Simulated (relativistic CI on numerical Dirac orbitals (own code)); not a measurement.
## Energy levels of Cn⁶⁷⁺

These numbers are calculated, not measured: Dirac-Coulomb-Breit CI, separate exchange-only KLI orbitals for each configuration, model QED, unscaled Slater integrals (own radial code, finite nucleus).

CI space (outside the closed core [Ar] 3d10): 4s²4p⁶4d⁹, 4s²4p⁶4d⁸4f, 4s²4p⁵4d¹⁰, 4s²4p⁵4d⁹4f, 4s4p⁶4d¹⁰, 4s4p⁶4d⁹4f, 4s²4p⁶4d⁸5s, 4s²4p⁶4d⁷4f5s, 4s²4p⁶4d⁸5p, 4s²4p⁶4d⁸5d, 4s²4p⁵4d⁹5s, 4s²4p⁶4d⁷5s², 4s²4p⁶4d⁶4f5s², 4s²4p⁵4d⁷4f5s², 4s4p⁶4d⁷4f5s². Double excitations out of closed p, d and f shells are left out; levels of such configurations are missing from the list, as are those of other unlisted configurations, and high levels can miss mixing partners.

The lowest level is 4s²4p⁶4d⁹ ²D5/2, with 100 % of that term; Hund's rules for 4s²4p⁶4d⁹ give ²D with J = 5/2, in agreement.

| No. | Configuration | Term | J | E (eV) | % | Next component (%) | Lifetime (s) |
| --- | --- | --- | --- | --- | --- | --- | --- |
| 1 | 4s²4p⁶4d⁹ | ²D | 5/2 | 0.000 | 100 |  |  |
| 2 | 4s²4p⁶4d⁹ | ²D | 3/2 | 151.555 | 100 |  | 3.44e-08 |
| 3 | 4d⁸(1D)4f | ²F° | 5/2 | 375.314 | 29 | 26 ⁴D° | 3.81e-10 |
| 4 | 4d⁸(3F)4f | ⁴P° | 3/2 | 378.359 | 35 | 20 ⁴D° | 3.57e-11 |
| 5 | 4d⁸(3F)4f | ⁴F° | 7/2 | 379.689 | 36 | 23 ²G° | 1.04e-10 |
| 6 | 4d⁸(3F)4f | ²I° | 13/2 | 382.265 | 46 | 31 ⁴I° |  |
| 7 | 4d⁸(3F)4f | ⁴G° | 9/2 | 384.678 | 32 | 24 ²H° | 5.01e-04 |
| 8 | 4d⁸(1D)4f | ²F° | 5/2 | 385.849 | 38 | 20 ⁴F° | 4.60e-10 |
| 9 | 4d⁸(3F)4f | ⁴H° | 11/2 | 387.093 | 34 | 31 ²H° | 1.94e-03 |
| 10 | 4d⁸(1D)4f | ²G° | 7/2 | 391.284 | 34 | 23 ⁴F° | 5.20e-05 |
| 11 | 4d⁸(1D)4f | ²D° | 3/2 | 392.501 | 47 | 25 ⁴D° | 7.61e-10 |
| 12 | 4d⁸(1D)4f | ²H° | 9/2 | 395.683 | 37 | 27 ²G° | 3.26e-04 |
| 13 | 4d⁸(1D)4f | ²P° | 1/2 | 396.695 | 50 | 46 ⁴D° | 2.99e-07 |
| 14 | 4d⁸(1S)4f | ²F° | 5/2 | 409.504 | 55 | 23 ⁴G° | 4.80e-09 |
| 15 | 4d⁸(3F)4f | ⁴I° | 15/2 | 426.020 | 82 | 18 ²K° | 1.91e-06 |
| 16 | 4d⁸(3F)4f | ²P° | 1/2 | 427.086 | 46 | 32 ²S° | 2.64e-09 |
| 17 | 4d⁸(3F)4f | ²G° | 9/2 | 427.801 | 54 | 32 ⁴F° | 8.23e-07 |
| 18 | 4d⁸(3F)4f | ⁴H° | 13/2 | 430.423 | 67 | 29 ²I° | 1.79e-06 |
| 19 | 4d⁸(3F)4f | ²F° | 7/2 | 434.114 | 50 | 24 ⁴D° | 1.68e-09 |
| 20 | 4d⁸(1D)4f | ²H° | 11/2 | 434.473 | 47 | 46 ⁴G° | 1.41e-06 |
| 21 | 4d⁸(1D)4f | ²P° | 3/2 | 439.199 | 39 | 28 ²D° | 4.30e-12 |
| 22 | 4d⁸(1D)4f | ²G° | 9/2 | 441.769 | 47 | 37 ⁴F° | 1.24e-06 |
| 23 | 4d⁸(1D)4f | ²D° | 5/2 | 445.464 | 49 | 26 ²F° | 4.69e-10 |
| 24 | 4d⁸(3F)4f | ⁴G° | 11/2 | 445.924 | 50 | 41 ²H° | 1.17e-06 |
| 25 | 4d⁸(3P)4f | ²D° | 3/2 | 450.219 | 38 | 34 ²P° | 4.20e-12 |
| 26 | 4d⁸(1S)4f | ²F° | 7/2 | 458.705 | 53 | 21 ⁴D° | 1.90e-10 |
| 27 | 4d⁸(1G)4f | ²F° | 5/2 | 461.800 | 26 | 26 ²D° | 5.26e-13 |
| 28 | 4d⁸(1D)4f | ²F° | 7/2 | 462.249 | 30 | 22 ⁴F° | 5.22e-13 |
| 29 | 4s²4p⁵4d¹⁰ | ²P° | 3/2 | 496.953 | 68 | 12 4s²4p⁶4d⁸4f ²P° | 1.02e-12 |
| 30 | 4d⁸(3P)4f | ⁴F° | 3/2 | 522.999 | 74 | 12 ²D° | 1.31e-10 |
| 31 | 4d⁸(3F)4f | ⁴D° | 1/2 | 528.159 | 41 | 35 ⁴P° | 9.17e-11 |
| 32 | 4d⁸(3F)4f | ⁴G° | 5/2 | 528.936 | 38 | 34 ⁴F° | 5.22e-11 |
| 33 | 4d⁸(3F)4f | ⁴I° | 11/2 | 531.032 | 61 | 25 ²I° | 2.65e-08 |
| 34 | 4d⁸(3F)4f | ⁴H° | 9/2 | 532.523 | 48 | 29 ²G° | 2.66e-08 |
| 35 | 4d⁸(3F)4f | ⁴D° | 3/2 | 532.775 | 30 | 29 ⁴F° | 5.73e-11 |
| 36 | 4d⁸(3F)4f | ⁴H° | 7/2 | 533.404 | 36 | 28 ⁴G° | 6.50e-11 |
| 37 | 4d⁸(1G)4f | ²K° | 13/2 | 535.094 | 76 | 16 ²I° | 1.06e-07 |
| 38 | 4d⁸(3P)4f | ²G° | 9/2 | 538.280 | 30 | 27 ²H° | 5.00e-08 |
| 39 | 4d⁸(1G)4f | ²F° | 5/2 | 540.114 | 31 | 30 ²D° | 2.48e-09 |
| 40 | 4d⁸(1G)4f | ²F° | 7/2 | 543.250 | 41 | 30 ²G° | 2.82e-11 |
| 41 | 4d⁸(3P)4f | ⁴D° | 1/2 | 543.332 | 59 | 24 ²P° | 4.90e-09 |
| 42 | 4d⁸(3P)4f | ⁴D° | 3/2 | 548.783 | 49 | 26 ²D° | 5.07e-11 |
| 43 | 4d⁸(3P)4f | ⁴G° | 5/2 | 550.645 | 36 | 28 ²D° | 3.13e-11 |
| 44 | 4d⁸(1G)4f | ²I° | 11/2 | 550.800 | 68 | 23 ²H° | 8.87e-08 |
| 45 | 4d⁸(3P)4f | ⁴G° | 7/2 | 551.764 | 48 | 32 ²G° | 4.14e-11 |

Energies count from the lowest computed level; ° marks odd parity; lifetimes are radiative, by E1, M1, E2, M2, E3 decay to levels of this space only; some are left blank where a channel outside the calculation adds to the decay or the decay crosses a small, uncertain gap. Percentages are summed over parent terms; the parents shown are those of the largest component, closed shells are left out there.

The mean weight of the leading LS term, summed over parents, in these 45 levels is 49 %, and that of the leading jj configuration (from the same eigenvectors) 97 %, so jj coupling describes them better and the LS labels are nominal.

At this charge energies of transitions that change n are usually good to better than 1 %, and those within a shell (Δn = 0) to a few per cent.

LS names give the leading component of a level, which can be under half, so a name can repeat, a term be missing and a line seem to break the LS rules.

Timing: the calculation behind this took 3.1 s of wall time on one thread of Arm Neoverse N1. The host was shared, so the time is rough.
